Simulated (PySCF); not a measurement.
Orbital gap (eV) of eight halogen compounds: PBE beside CAM-B3LYP, computed with PySCF for isolated molecules in the bases named; differences from unrounded values. The eight are the first of their class met in an unordered collection, after screening for sound electronic states; none was chosen by its value. Each molecule has one DFT geometry for both levels.

```json
[
 {"molecule": "(1Z)-1,2-difluorobuta-1,3-diene (C₄H₄F₂), SMILES F/C=C(/C=C)F", "basis": "def2-TZVP", "CAM-B3LYP": "8.15", "PBE": "3.82", "difference": "-4.34"},
 {"molecule": "C₄H₂ClF, SMILES Cl/C(F)=C/C#C", "basis": "def2-TZVP", "CAM-B3LYP": "8.22", "PBE": "3.91", "difference": "-4.31"},
 {"molecule": "chlorocyclobutane (C₄H₇Cl), SMILES ClC1CCC1", "basis": "def2-TZVP", "CAM-B3LYP": "11.23", "PBE": "___", "difference": "___"},
 {"molecule": "C₂H₃BrF₂, SMILES FC(F)CBr", "basis": "def2-TZVP", "CAM-B3LYP": "10.53", "PBE": "___", "difference": "___"},
 {"molecule": "1,3-dibromopropa-1,2-diene (C3H2Br2), SMILES BrC=C=CBr", "basis": "def2-TZVP", "CAM-B3LYP": "8.56", "PBE": "4.11", "difference": "-4.45"},
 {"molecule": "3-bromobuta-1,2-diene (C4H5Br), SMILES C=C=C(C)Br", "basis": "def2-TZVP", "CAM-B3LYP": "8.44", "PBE": "3.90", "difference": "-4.53"},
 {"molecule": "(1Z)-1-chloro-2-fluorobuta-1,3-diene (C4H4ClF), SMILES C=C/C(F)=C/Cl", "basis": "def2-TZVP", "CAM-B3LYP": "7.82", "PBE": "___", "difference": "___"},
 {"molecule": "C₂H₄BrCl, SMILES C[C@@H](Cl)Br", "basis": "def2-TZVP", "CAM-B3LYP": "10.07", "PBE": "5.25", "difference": "-4.82"}
]
```

Q: Fill in the missing entries. (An estimate is asked for; the answer gives what the named calculation found.)

A: 
- C₂H₃BrF₂, SMILES FC(F)CBr, PBE: 5.66
- C₂H₃BrF₂, SMILES FC(F)CBr, difference: -4.86
- (1Z)-1-chloro-2-fluorobuta-1,3-diene (C4H4ClF), SMILES C=C/C(F)=C/Cl, PBE: 3.59
- (1Z)-1-chloro-2-fluorobuta-1,3-diene (C4H4ClF), SMILES C=C/C(F)=C/Cl, difference: -4.23
- chlorocyclobutane (C₄H₇Cl), SMILES ClC1CCC1, PBE: 6.43
- chlorocyclobutane (C₄H₇Cl), SMILES ClC1CCC1, difference: -4.80

PBE lies below CAM-B3LYP in 8 and above it in 0 of the eight; the mean signed difference is -4.54 and the largest -4.86 eV.
